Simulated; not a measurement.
All-electron atom: Rg I in [Rn] 5f14 6d10 7s1 (a chosen configuration; the ground configuration is not known).

All-electron calculation, scalar-relativistic Kohn-Sham, revPBE, spin-unpolarised, spherical densities, finite nucleus; Fermi nuclear charge, rms radius 6.05 fm (estimated from 0.836 A^(1/3) + 0.57 fm). Program: a radial shooting solver on a logarithmic mesh with Libxc functionals.

Energy parts (eV):
part                       energy
total                 -1245793.30
kinetic                1635632.84
electron-nucleus      -3308679.97
Hartree                 445536.62
exchange-correlation    -18282.80

Orbitals (lengths in bohr, moments of r in powers of bohr; r(max) is where P^2 peaks; r(90%) holds 90 % of the orbital's charge):
\begin{tabular}{lrrrrrr}
orbital & occ. & eigenvalue (eV) & <r> & r(90%) & <r^2> & r(max) \\ \hline
1s & 2 & -187483.7 & 0.009982 & 0.0190 & 0.0001453 & 0.005402 \\
2s & 2 & -37988.28 & 0.04190 & 0.0663 & 0.002114 & 0.03492 \\
2p & 6 & -28731.74 & 0.04205 & 0.0692 & 0.002181 & 0.03224 \\
3s & 2 & -10148.16 & 0.1093 & 0.161 & 0.01374 & 0.1010 \\
3p & 6 & -7675.187 & 0.1187 & 0.178 & 0.01639 & 0.1092 \\
3d & 10 & -6143.025 & 0.1095 & 0.169 & 0.01399 & 0.09050 \\
4s & 2 & -2876.204 & 0.2332 & 0.333 & 0.06143 & 0.2238 \\
4p & 6 & -2075.734 & 0.2612 & 0.376 & 0.07743 & 0.2499 \\
4d & 10 & -1492.569 & 0.2697 & 0.397 & 0.08355 & 0.2526 \\
4f & 14 & -946.9654 & 0.2564 & 0.390 & 0.07576 & 0.2131 \\
5s & 2 & -732.6735 & 0.4614 & 0.649 & 0.2381 & 0.4468 \\
5p & 6 & -467.3869 & 0.5331 & 0.754 & 0.3188 & 0.5109 \\
5d & 10 & -256.3010 & 0.6026 & 0.868 & 0.4112 & 0.5624 \\
6s & 2 & -125.7107 & 0.9509 & 1.34 & 1.008 & 0.8909 \\
5f & 14 & -63.0471 & 0.7299 & 1.10 & 0.6211 & 0.6256 \\
6p & 6 & -56.0221 & 1.199 & 1.71 & 1.612 & 1.085 \\
7s & 1 & -8.2312 & 2.573 & 3.81 & 7.557 & 2.153 \\
6d & 10 & -6.2942 & 1.859 & 2.88 & 4.103 & 1.445 \\
\end{tabular}

The highest occupied level is 6d at -6.294 eV. Summed over all electrons, <r^2> = 78.23 bohr^2, which gives a Langevin (diamagnetic) susceptibility term of -62 x 10^-6 cm^3/mol.

Cost: the calculation behind this took 0.29 s of wall time on one thread (processor not recorded).
